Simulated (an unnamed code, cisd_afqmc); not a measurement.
System: PbCl, charge 1, singlet. PbCl+ (SMILES [Cl][Pb+]).
B3LYP-D3(BJ)/def2-TZVP minimum from the unnamed code:
```xyz
2

Pb     0.0000     0.0000    -0.4075
Cl     0.0000     0.0000     1.9654
```
Charge +1, spin multiplicity 1.

Total energies in def2-SVP, 10 correlated electrons, 14 frozen orbitals. UHF or UKS for unpaired electrons; spin-orbit terms are left out. Correlated methods leave the cores frozen (noble-gas shells, and filled d and f shells in the p block). Past Kr the def2 sets carry scalar-relativistic core potentials. The Monte Carlo rows (phaseless AFQMC, CISD trial, step 0.005/hartree) carry one-sigma bars that omit the constraint's bias. Outlying blocks are dropped, and bars are widened where a walk drifts. Over all cases where full CI ran beside it in this data, AFQMC minus full CI had a median of +0.1 mEh and passed +0.4 mEh in a tenth of the cases. Spin-orbit terms, left out, reach several kcal/mol for Br and I, and more for heavier atoms. The spin of ClPb+ ([Cl][Pb+], singlet) was assumed, and the state is the lowest solution found for it.

The bar of a AFQMC/CISD walk is widened from 0.25 to 0.33 mEh, since its error had not levelled off in the blocking analysis, or few joins of blocks were possible.

| method | program | energy (Eh) | minus CCSDTQ (mEh) |
|---|---|---|---|
| HF | unnamed code | -650.99685 | 198.59 |
| MP2 | unnamed code | -651.16988 | 25.56 |
| CCSD | unnamed code | -651.18826 | 7.17 |
| CCSD(T) | unnamed code | -651.19425 | 1.18 |
| CCSDT(Q) | unnamed code | -651.19556 | -0.13 |
| CCSDTQ | unnamed code | -651.19543 | 0.00 |
| AFQMC/CISD | cisd_afqmc | -651.1955 ± 0.0004 | -0.1 ± 0.4 |

Rough core times of the unnamed code's runs on a shared machine: CCSD(T) under 20 s, CCSDT(Q) under 20 s, CCSDTQ 3 min.
